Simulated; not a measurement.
System: methyl (Z)-3-fluoroprop-2-enoate, C4H5FO2, net charge 0, singlet state. SMILES: O=C(/C=C\F)OC
Geometry from a B3LYP-D3(BJ)/def2-TZVP optimisation:
```xyz
12

C     -2.2777    -0.3477    -0.4841
O     -0.8545    -0.1627    -0.4673
C     -0.3126     0.0437     0.7441
O     -0.9522     0.0770     1.7690
C      1.1498     0.2288     0.7162
C      1.9767     0.2180    -0.3228
F      1.6079     0.0278    -1.5875
H     -2.5372    -0.4989    -1.5278
H     -2.7811     0.5323    -0.0855
H     -2.5561    -1.2162     0.1117
H      1.5933     0.3954     1.6873
H      3.0458     0.3658    -0.2322
```
Charge 0, spin multiplicity 1.

Computed values are from the program. Cores are frozen in the correlated levels unless marked. UHF or UKS for open shells. No spin-orbit coupling. Non-relativistic. CBS marks a two-point X^-3 extrapolation of the correlation energy; Hartree-Fock from the larger set.

### Question
What is the dipole moment at CCSD(T)/aug-cc-pVDZ?

### Answer
1.32 D.

### Question
What is the atomisation energy De at CCSD(T)/CBS(cc-pVTZ,cc-pVQZ)?

### Answer
5180.3 kJ/mol.

### Question
What is the T1 diagnostic at CCSD/cc-pVQZ?

### Answer
0.015.

### Question
What is the total energy at CCSD(T)/CBS(cc-pVTZ,cc-pVQZ)?

### Answer
-405.3045 Eh.
